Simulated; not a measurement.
Neutral einsteinium, configuration [Rn] 5f11 7s1 7p1 (not the ground configuration). Method: Dirac Kohn-Sham, LDA (Slater exchange, Perdew-Wang correlation), spin-unpolarised, spherical densities, finite nucleus; open shells fill j = l - 1/2 first; Fermi nuclear charge, rms radius 5.85 fm (estimated from 0.836 A^(1/3) + 0.57 fm); computed with a radial shooting solver on a logarithmic mesh with Libxc functionals.

Radial electron density D(r) = 4 pi r^2 rho(r):

```
   r/bohr * D(r) (the largest magnitude, 194, reaches the edge; | marks zero)
 0.001949 |                    *
 0.002306 |                       *
 0.002728 |                           *
 0.003253 |                               *
 0.003848 |                                   *
 0.004552 |                                       *
 0.005385 |                                          *
  0.00637 |                                            *
 0.007535 |                                             *
 0.008913 |                                            *
  0.01054 |                                          *
  0.01247 |                                        *
  0.01475 |                                       *
  0.01745 |                                       *
  0.02065 |                                         *
  0.02442 |                                             *
  0.02889 |                                                  *
  0.03418 |                                                      *
  0.04043 |                                                      *
  0.04782 |                                                   *
  0.05657 |                                              *
  0.06692 |                                            *
  0.07917 |                                               *
  0.09365 |                                                    *
   0.1117 |                                                     *
   0.1321 |                                                *
   0.1563 |                                       *
   0.1848 |                                  *
   0.2187 |                                     *
   0.2587 |                                        *
    0.306 |                                   *
    0.362 |                         *
   0.4282 |                 *
   0.5065 |              *
   0.5992 |             *
   0.7088 |            *
   0.8384 |         *
   0.9918 |      *
    1.173 |    *
    1.388 |   *
    1.642 |  *
    1.942 | *
    2.297 |*
    2.718 *
    3.215 *
    3.834 *
    4.535 *
    5.364 *
    6.346 *
    7.507 *
     8.88 *
     10.5 *
    12.43 *
     14.7 *
```

D(r) has 4 maxima, at r = 0.00766, 0.0376, 0.106, 0.259 bohr, and minima at 0.0162, 0.0664, 0.186 bohr, inside which lie 2.11, 10.79, 30.26 electrons.

The calculation behind this took 0.2 s (wall time) on one thread (processor not recorded).
